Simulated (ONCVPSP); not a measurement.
## Plane-wave convergence, ONCV potential for Ga

- Element: gallium (Ga)
- Generator: ONCVPSP 4.0.1
- Type: optimised norm-conserving Vanderbilt (ONCV)
- Functional: PBE
- Relativity: scalar-relativistic
- Frozen core: [Ne]
- Valence charge: 21
- Reference configuration: 3s2 3p6 3d10 4s2 4p1
- Partial waves: 3s+4s: rc 1.10 bohr, ncon 4, nbas 7, qcut 14.5 1/bohr, 3 projectors, debl 2.5 Ha; 3p+4p: rc 0.95 bohr, ncon 4, nbas 7, qcut 16.2 1/bohr, 2 projectors; 3d: rc 1.00 bohr, ncon 4, nbas 8, qcut 15.8 1/bohr, 2 projectors, debl 1.6 Ha
- Local potential: polynomial inside 0.65 bohr (lpopt 5, dvloc0 2 Ha)
- Core correction: none

Task: For each optimised wave give the share of its norm inside rc, the residual kinetic energy above qcut (Ha) and the cutoffs (Ha) for errors of 10, 1, 0.1 and 0.01 mHa per electron.

Result:

```json
{"wave": "3s", "norm inside rc": "0.950", "residual KE": "5.3e-08", "10 mHa": "48.1", "1 mHa": "63.2", "0.1 mHa": "75.6", "0.01 mHa": "85.8"}
{"wave": "4s", "norm inside rc": "0.046", "residual KE": "1.2e-08", "10 mHa": "32.9", "1 mHa": "53.2", "0.1 mHa": "68.3", "0.01 mHa": "80.5"}
{"wave": "s projector 3", "norm inside rc": "0.064", "residual KE": "2.9e-08", "10 mHa": "39.0", "1 mHa": "58.2", "0.1 mHa": "72.7", "0.01 mHa": "84.5"}
{"wave": "3p", "norm inside rc": "0.850", "residual KE": "8.4e-08", "10 mHa": "44.5", "1 mHa": "56.4", "0.1 mHa": "66.5", "0.01 mHa": "74.1"}
{"wave": "4p", "norm inside rc": "0.015", "residual KE": "2.7e-09", "10 mHa": "26.8", "1 mHa": "40.3", "0.1 mHa": "51.6", "0.01 mHa": "61.1"}
{"wave": "3d", "norm inside rc": "0.742", "residual KE": "4.6e-06", "10 mHa": "85.6", "1 mHa": "100.2", "0.1 mHa": "111.5", "0.01 mHa": "121.1"}
{"wave": "d projector 2", "norm inside rc": "0.072", "residual KE": "2.1e-06", "10 mHa": "74.5", "1 mHa": "93.0", "0.1 mHa": "107.2", "0.01 mHa": "118.0"}
```

The occupied waves need 100 Ha and 112 Ha for 1 and 0.1 mHa. 1 of 4 tests not solved or not reliable.

Run time: the ONCVPSP run behind this took 3.9 s of wall time on one thread (processor not recorded).
